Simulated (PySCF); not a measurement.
Ranking problems on computed properties.

All species are isolated and taken at one optimised geometry, non-relativistic unless stated; the electronic structure was computed with PySCF and density fitting.

Dipoles, sizes and rotational constants follow the conformer. The torsions of the flexible species, by atom-mapped SMILES:
- `[CH2:1][CH2:2][CH2:3][Si@@H:4]1[CH2:5][C@H:6]1[CH3:7]`: C1–C2–C3–Si4 180°, C2–C3–Si4–C5 -88°
- `[CH2:1]=[CH:2][C:3]([C:4]#[N:5])[C:6]#[C:7][C:8]#[C:9][CH3:10]`: C1–C2–C3–C4 0°
- `[F:1][C:2]([F:3])[N:4]([SiH3:5])[SiH3:6]`: F1–C2–N4–Si5 153°
- `[CH3:1][C@@H:2]([CH2:3][OH:4])[O:5][CH:6]=[O:7]`: C1–C2–C3–O4 54°, C1–C2–O5–C6 161°, C2–O5–C6–O7 0°, H–O4–C3–C2 175°

The conformers of `F/C=C\[C@@H]1CC[S+]C1` [charge +1 and doublet state] aren't listed.

Task: Rank by isotropic g value, lowest first (unrestricted B3LYP/pcH-1, mean-field spin–orbit at GFN2-xTB geometries).
A. `C=[C]C1=C[C@@H]2C(C#N)=C[C@H]12` [radical]
B. `F/C=C\[C@@H]1CC[S+]C1` [radical]
C. `[CH2]CC[Si@@H]1C[C@H]1C` [radical]
D. `C=C[C](C#N)C#CC#CC` [radical]

Result: A (2.00240), C (2.00262), D (2.00281), B (2.01469).

Task: Rank by smallest rotational constant, lowest first (GFN2-xTB).
A. `[SiH3]N([C](F)F)[SiH3]` [radical]
B. `C=[C]C1=C[C@@H]2C(C#N)=C[C@H]12` [radical]
C. `OC[C@H](C)OC=O`
D. `C=C[C](C#N)C#CC#CC` [radical]

Result: D (0.414 GHz), B (0.731 GHz), A (1.227 GHz), C (1.595 GHz).

Task: By how much do the two ends of that ranking differ?

Result: By 1.181 GHz, between `C[C@@H](CO)OC=O` and `C=C[C](C#N)C#CC#CC` [doublet state].

Run times: 6 timed runs behind this (inputs of 12 to 20 atoms) took 49 s to 1.9 min of wall time each (median 1.7 min), on one thread of Arm Neoverse V1 or Arm Neoverse V2. The hosts were shared with other jobs.
